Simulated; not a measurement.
## Molecular dynamics of Cl3GeHO

Input:

```yaml
crystal:
  periodic: [false, false, false]
  atoms:
    - { symbol: Ge, position_ang: [-0.018799, -0.032419, -0.01932] }
    - { symbol: O, position_ang: [0.038702, -0.088361, 1.751312] }
    - { symbol: H, position_ang: [-0.863469, -0.131707, 2.126112] }
    - { symbol: Cl, position_ang: [2.023172, 0.009202, -0.660773] }
    - { symbol: Cl, position_ang: [-1.059892, 1.725074, -0.715154] }
    - { symbol: Cl, position_ang: [-1.026914, -1.763189, -0.822978] }
basis:
  gaussian: { orbitals: def2-SVP }
hamiltonian:
  xc: pbe
md:
  timestep: 0.25
  n_steps: 100
  ensemble: nve
  temperature: 1000.0
  initial_velocities: maxwell_boltzmann
  seed: 130807
```

Launched with:

```bash
$ dft run input.yaml --threads 2 --pin off --max-ram 3072MiB --backend cpu --events-out ev --progress --plain --runs-dir out
```

It starts from a relaxed structure.

Output, in part (one step line in 4, the closing report, with atoms numbered from 0):

```
md step     0: t =     0.00 fs  T =  1000.0 K  F+E_penalty+E_count = -96107.14060045 eV  E_kin = 0.517040 eV  conserved = -96106.62356045 eV  (26 SCF iters)
md step     4: t =     1.00 fs  T =   881.0 K  F+E_penalty+E_count = -96107.07852343 eV  E_kin = 0.455513 eV  conserved = -96106.62301044 eV  (26 SCF iters)
md step     8: t =     2.00 fs  T =   699.7 K  F+E_penalty+E_count = -96106.98435585 eV  E_kin = 0.361792 eV  conserved = -96106.62256408 eV  (26 SCF iters)
md step    12: t =     3.00 fs  T =   660.9 K  F+E_penalty+E_count = -96106.96424237 eV  E_kin = 0.341724 eV  conserved = -96106.62251798 eV  (27 SCF iters)
md step    16: t =     4.00 fs  T =   786.7 K  F+E_penalty+E_count = -96107.02963416 eV  E_kin = 0.406745 eV  conserved = -96106.62288960 eV  (26 SCF iters)
md step    20: t =     5.00 fs  T =   902.3 K  F+E_penalty+E_count = -96107.09005588 eV  E_kin = 0.466542 eV  conserved = -96106.62351344 eV  (26 SCF iters)
md step    24: t =     6.00 fs  T =   768.6 K  F+E_penalty+E_count = -96107.02070165 eV  E_kin = 0.397375 eV  conserved = -96106.62332623 eV  (26 SCF iters)
md step    28: t =     7.00 fs  T =   530.7 K  F+E_penalty+E_count = -96106.89660666 eV  E_kin = 0.274417 eV  conserved = -96106.62218934 eV  (26 SCF iters)
md step    32: t =     8.00 fs  T =   608.1 K  F+E_penalty+E_count = -96106.93736815 eV  E_kin = 0.314434 eV  conserved = -96106.62293386 eV  (26 SCF iters)
md step    36: t =     9.00 fs  T =   738.6 K  F+E_penalty+E_count = -96107.00549560 eV  E_kin = 0.381897 eV  conserved = -96106.62359813 eV  (26 SCF iters)
md step    40: t =    10.00 fs  T =   609.6 K  F+E_penalty+E_count = -96106.93825131 eV  E_kin = 0.315198 eV  conserved = -96106.62305330 eV  (26 SCF iters)
md step    44: t =    11.00 fs  T =   400.4 K  F+E_penalty+E_count = -96106.82959827 eV  E_kin = 0.207044 eV  conserved = -96106.62255406 eV  (26 SCF iters)
md step    48: t =    12.00 fs  T =   335.6 K  F+E_penalty+E_count = -96106.79599132 eV  E_kin = 0.173509 eV  conserved = -96106.62248275 eV  (20 SCF iters)
md step    52: t =    13.00 fs  T =   450.0 K  F+E_penalty+E_count = -96106.85550936 eV  E_kin = 0.232662 eV  conserved = -96106.62284702 eV  (26 SCF iters)
md step    56: t =    14.00 fs  T =   573.0 K  F+E_penalty+E_count = -96106.91975643 eV  E_kin = 0.296281 eV  conserved = -96106.62347550 eV  (26 SCF iters)
md step    60: t =    15.00 fs  T =   462.5 K  F+E_penalty+E_count = -96106.86245036 eV  E_kin = 0.239132 eV  conserved = -96106.62331815 eV  (26 SCF iters)
md step    64: t =    16.00 fs  T =   252.0 K  F+E_penalty+E_count = -96106.75248820 eV  E_kin = 0.130299 eV  conserved = -96106.62218944 eV  (27 SCF iters)
md step    68: t =    17.00 fs  T =   359.6 K  F+E_penalty+E_count = -96106.80882051 eV  E_kin = 0.185921 eV  conserved = -96106.62289939 eV  (26 SCF iters)
md step    72: t =    18.00 fs  T =   534.5 K  F+E_penalty+E_count = -96106.89993548 eV  E_kin = 0.276344 eV  conserved = -96106.62359119 eV  (26 SCF iters)
md step    76: t =    19.00 fs  T =   454.1 K  F+E_penalty+E_count = -96106.85783814 eV  E_kin = 0.234763 eV  conserved = -96106.62307529 eV  (27 SCF iters)
md step    80: t =    20.00 fs  T =   283.7 K  F+E_penalty+E_count = -96106.76924186 eV  E_kin = 0.146663 eV  conserved = -96106.62257884 eV  (27 SCF iters)
md step    84: t =    21.00 fs  T =   245.6 K  F+E_penalty+E_count = -96106.74949129 eV  E_kin = 0.127005 eV  conserved = -96106.62248650 eV  (23 SCF iters)
md step    88: t =    22.00 fs  T =   385.6 K  F+E_penalty+E_count = -96106.82218844 eV  E_kin = 0.199390 eV  conserved = -96106.62279815 eV  (27 SCF iters)
md step    92: t =    23.00 fs  T =   555.8 K  F+E_penalty+E_count = -96106.91076773 eV  E_kin = 0.287371 eV  conserved = -96106.62339655 eV  (27 SCF iters)
md step    96: t =    24.00 fs  T =   514.9 K  F+E_penalty+E_count = -96106.88963048 eV  E_kin = 0.266207 eV  conserved = -96106.62342333 eV  (26 SCF iters)
md step   100: t =    25.00 fs  T =   318.6 K  F+E_penalty+E_count = -96106.78705660 eV  E_kin = 0.164732 eV  conserved = -96106.62232428 eV  (28 SCF iters)
Total energy: -96106.78708492 eV, -3531.8592818507 hartree
Atom 0 at    -0.102993    -0.065647    -0.031146 Å, force     2.134860     2.017129    -0.013432 eV/Å
Atom 1 at     0.127225    -0.101663     1.729172 Å, force     3.203532     0.655301    -1.944685 eV/Å
Atom 2 at    -0.684205    -0.251896     2.108191 Å, force    -3.786361    -0.700382     2.159924 eV/Å
Atom 3 at     2.016724     0.018565    -0.654413 Å, force    -0.800109    -0.039123     0.055379 eV/Å
Atom 4 at    -1.009621     1.833283    -0.721622 Å, force     0.090042    -0.862447     0.265665 eV/Å
Atom 5 at    -0.943289    -1.803262    -0.788140 Å, force    -0.841964    -1.070478    -0.522852 eV/Å
Dipole moment:    -0.459332    -0.183447     0.190667 e Å
```

The run went to its last step. The conserved energy stayed within 0.24 meV per atom of its start (net change 0.21 meV per atom), so the integration is sound. A run of 0.025 ps of so small a system gives no equilibrium averages.

The same pairs are bonded in the first frame and the last. Pairs count as bonded within 1.25 times the sum of covalent radii (0.12 Å more for H–H).

Last frame:

```xyz
6
Properties=species:S:1:pos:R:3
Ge -0.103 -0.066 -0.031
O 0.127 -0.102 1.729
H -0.684 -0.252 2.108
Cl 2.017 0.019 -0.654
Cl -1.010 1.833 -0.722
Cl -0.943 -1.803 -0.788
```

Time of the run: 3 min on 2 threads of Arm Neoverse V1 (shared host), peak memory 0.17 GiB.
